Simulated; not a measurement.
`[CH3][SnH]([CH3])[SiH3]` + `N[SiH2][AlH2]` → `CN[SiH2][AlH2]` + `[CH3][SnH2][SiH3]`  (substitution at a C–Sn bond)

Computed with an electronic-structure code on PBE0-D4/def2-TZVP structures; ΔE is electronic, products minus reactants. CBS: MP2 limit from def2 TZ/QZ plus the TZ coupled-cluster correction, frozen cores. DFT in def2-TZVPP. Elements past krypton have def2 core potentials. For Sn outer-core shells are correlated without core-valence functions, which leaves a few kJ/mol of doubt a bond. Each species was taken in one conformer, which may not be the lowest.

```
             level  ΔE (kJ/mol)  difference from CCSD(T)/CBS
         r2SCAN-D4         67.7                         -7.9
           ωB97M-V         68.2                         -7.4
            B2PLYP         69.2                         -6.4
               PBE         64.4                        -11.2
     HF/def2-TZVPP         59.9                        -15.7
SCS-MP2/def2-TZVPP         72.8                         -2.8
   CCSD/def2-TZVPP         69.6                         -6.0
CCSD(T)/def2-TZVPP         70.8                         -4.8
      HF/CBS(def2)         59.9                        -15.7
    CCSD/CBS(def2)         74.4                         -1.2
       CCSD(T)/CBS         75.6                            0
```

Largest T1 diagnostic among the species: 0.012.

In def2-TZVPP, CCSD(T) changes the Hartree–Fock value by +10.8 kJ/mol (the triples alone add +1.2 kJ/mol) and MP2 changes it by +18.4 kJ/mol.

CCSD(T)/CBS has its own doubt, a few kJ/mol and more with outer-core shells, so smaller differences from it don't rank the levels.

Wall-clock times of runs on species here (9 to 14 atoms): PBE0-D4/def2-TZVPP single point (4 runs), 1.8 to 2.8 s each on 2 to 4 threads, plus one NVIDIA H100 GPU for one of the runs; PBE0-D4/def2-TZVP vibrational analysis (2 runs), 69 s to 2 min each on 2 to 4 threads. They ran on various AMD EPYC and Arm Neoverse processors (where recorded). Some hosts and some GPUs were shared, so the times are rough. The program was a development build.
